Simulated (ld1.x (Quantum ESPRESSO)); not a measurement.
## PBE TM dataset for americium (Am), fully relativistic all-electron reference.

* Element: Am (Z = 95)
* Generator: ld1.x (Quantum ESPRESSO) 7.5
* Type: norm-conserving Troullier–Martins (Kleinman–Bylander form)
* Functional: PBE
* Relativity: fully relativistic
* Frozen core: [Xe] 4f14 5d10 5f6
* Valence charge: 11
* Reference configuration: 6s2 6p6 6d1.5 7s1.5 7p0
* Partial waves: 6s (bound): rc 2.20 bohr; 6p (bound): rc 1.85 bohr; 6f channel at 0.2 Ry: rc 2.85 bohr; 6d (bound): rc 3.40 bohr
* Local potential: the d channel
* Core correction: none

Open shells are filled in proportion to 2j + 1 (rel_dist='average').

Occupied shells without a wave of their own: 7s. They enter only through the test configuration that unscreens the potential.

Results:

```
Cutoffs needed           : 45 Ry and 70 Ry (the cutoffs (Ry, on a coarse ladder) from which the occupation-weighted sum of valence levels, in a spherical-Bessel basis at the reference potential, stays within 10 and 1 mRy of its value at 400 Ry)
Ghost test               : ghost states, extra bound levels that the all-electron valence spectrum of the same l lacks: f5/2 at -14.5 eV, f7/2 at -9.7 eV; a true bound ghost makes a file unfit for plane-wave use (spherical-Bessel basis up to 400 Ry, 20 bohr box)
Largest excitation error : -4468 meV (all-electron minus pseudo) for 6s2 6p6 6d0 7s0 7p0, out of 7 test configurations
```

Note: ghost states, extra bound levels that the all-electron valence spectrum of the same l lacks: f5/2 at -14.5 eV, f7/2 at -9.7 eV. A true bound ghost makes a file unfit for plane-wave use. The potential misses its own reference levels by up to 1.2 eV, so it is not fit for use.

Generation and tests took about 3.8 s on one core of a shared server CPU.
